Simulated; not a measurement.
Computed with an electronic-structure code on PBE0-D4/def2-TZVP structures; ΔE is electronic, products minus reactants. CCSD(T)/CBS adds triple-zeta CCSD(T) − MP2 to the extrapolated MP2 energy (def2 sets, frozen cores). This one scheme is used for every species. DFT in def2-TZVPP. One conformer a species, not always the lowest.

`CO[SiH2][BH][AlH2]` + H₂O → `O[BH][AlH2]` + `CO[SiH3]`  (formal hydrolysis of a B–Si bond)

CCSD(T)/CBS gives -1.42 eV.

(1) Another level gave -1.48 eV. Which?
A. r2SCAN-D4/def2-TZVPP
B. HF/def2-TZVPP
C. ωB97X-V/def2-TZVPP
D. MP2/def2-TZVPP

Largest T1 diagnostic among the species: 0.014.

Results:

(1) C. ωB97X-V -1.48, r2SCAN-D4 -1.42, MP2/def2-TZVPP -1.52, HF/def2-TZVPP -1.64 eV.

In def2-TZVPP, CCSD(T) changes the Hartree–Fock value by +0.17 eV (the triples alone add +0.01 eV) and MP2 changes it by +0.11 eV. The D4 term adds +0.07 eV with B3LYP and +0.04 eV with PBE0; it sums over pairs of atoms, weighted by their polarisabilities, and B3LYP, whose exchange is more repulsive, gets the larger term.

B3LYP here is the variant with VWN-RPA as its local correlation; programs differ in this.

CCSD(T)/CBS has its own doubt, a few kJ/mol and more with outer-core shells, so smaller differences from it don't rank the levels.

Wall-clock times of runs on species here (3 to 13 atoms): PBE0-D4/def2-TZVPP single point (4 runs), 0.2 to 3.7 s each; CCSD(T)/def2-TZVPP single point (4 runs), 0.3 s to 3 min each. They ran on 2 to 4 threads of AMD EPYC 9R45 or Arm Neoverse V1 (where recorded). Some hosts were shared with other jobs. The program was a development build.
